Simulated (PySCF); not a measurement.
Identify the unknown among the candidates.

All candidates are C7H8P (charge -1).

| technique | computed result |
| --- | --- |
| NMR, other nuclei | isotropic shieldings of nuclei other than C and H, by class: 231 (1 P) ppm [GIAO PBE0/pcSseg-1] |
| 13C NMR | chemical shifts (computed TMS as zero) by class: 149.0 (1 C), 147.3 (1 C), 145.7 (1 C), 131.8 (1 C), 117.5 (1 C), 88.2 (1 C), 23.4 (1 C) ppm [GIAO PBE0/pcSseg-1] |
| 1H NMR | chemical shifts (computed TMS as zero) by class: 7.10 (1 H), 6.92 (1 H), 6.53 (1 H), 4.60 (1 H), 3.72 (1 H), 2.57 (3 H) ppm [GIAO PBE0/pcSseg-1] |
| Rotational structure | rotational constants A, B, C: 3.428, 1.217, 0.903 GHz [GFN2-xTB] |

Gas-phase values; electronic properties from PySCF, density fitting. Levels stand in brackets. Geometry: GFN2-xTB, one conformer, isolated ion. GFN2-xTB frequencies show an imaginary mode (57i cm⁻¹), so this geometry is no minimum at that level. No diffuse functions stand in pcSseg-1, which bears on an anion's orbital energies. NMR values are class means; diastereotopic atoms form classes of their own.

Problem. Which candidate is it?
A. `Cc1cccc([PH-])c1`
B. `C=Cc1c[p-]cc1C`
C. `C=Cc1c[p-]c(C)c1`

Solution. C. It is `C=Cc1c[p-]c(C)c1`. Numbering: `[CH2:1]=[CH:2][c:3]1[cH:4][p-:5][c:6]([CH3:7])[cH:8]1`. 7 carbons fall into 7 classes; from least to most shielded: substituted aromatic carbon [C6] (149.0 ppm), aromatic CH carbon [C4] (147.3 ppm), alkene CH carbon [C2] (145.7 ppm), substituted aromatic carbon [C3] (131.8 ppm), aromatic CH carbon [C8] (117.5 ppm), terminal =CH2 carbon [C1] (88.2 ppm), benzylic-type carbon [C7] (23.4 ppm). Hydrogen classes from least to most shielded: 1 H on an aromatic CH carbon, C8 (7.10 ppm), 1 H on an aromatic CH carbon, C4 (6.92 ppm), 1 H on an alkene CH carbon, C2 (6.53 ppm), 1 H on a terminal =CH2 carbon, C1 (4.60 ppm), 1 H on a terminal =CH2 carbon, C1 (3.72 ppm), 3 H on a benzylic-type carbon, C7 (2.57 ppm, a mean of values up to 0.8 ppm apart in this geometry). The other shieldings belong to: 231 ppm, phosphorus bonded to 2 C [P5]. By its constants the optimised geometry is an asymmetric top.

The others, at the same levels:
- `C=Cc1c[p-]cc1C` fails: its computed 13C shifts are 139.2 (1 C), 135.4 (1 C), 132.0 (1 C), 130.1 (1 C), 127.1 (1 C), 89.6 (1 C), 20.4 (1 C) ppm, 1H shifts are 7.67 (1 H), 6.64 (1 H), 6.31 (1 H), 4.76 (1 H), 3.85 (1 H), 2.32 (3 H) ppm and rotational constant A is 2.582 GHz (against 3.428 GHz).
- `Cc1cccc([PH-])c1` fails: its computed 13C shifts are 183.2 (1 C), 133.7 (1 C), 130.5 (1 C), 128.7 (1 C), 126.5 (1 C), 107.7 (1 C), 24.7 (1 C) ppm and 1H shifts are 6.98 (1 H), 6.63 (1 H), 5.99 (1 H), 5.06 (1 H), 2.21 (1 H), 1.69 (3 H) ppm.

Each candidate is one conformer, not necessarily the lowest. The conformers computed, where there is a choice (atom-mapped SMILES and torsion angles):
- `[CH2:1]=[CH:2][c:3]1[cH:4][p-:5][c:6]([CH3:7])[cH:8]1`: C1–C2–C3–C4 180°
- `[CH2:1]=[CH:2][c:3]1[cH:4][p-:5][cH:6][c:7]1[CH3:8]`: C1–C2–C3–C4 -2°
- `[CH3:1][c:2]1[cH:3][cH:4][cH:5][c:6]([PH-:7])[cH:8]1`: H–P7–C6–C5 180°

Timing: 3 timed runs behind this (PBE0/pcSseg-1 NMR shielding; inputs of 16 atoms) took 24 to 32 s of wall time each, on one thread of Arm Neoverse V1 or Arm Neoverse V2. The hosts were shared with other jobs, which can slow a run.
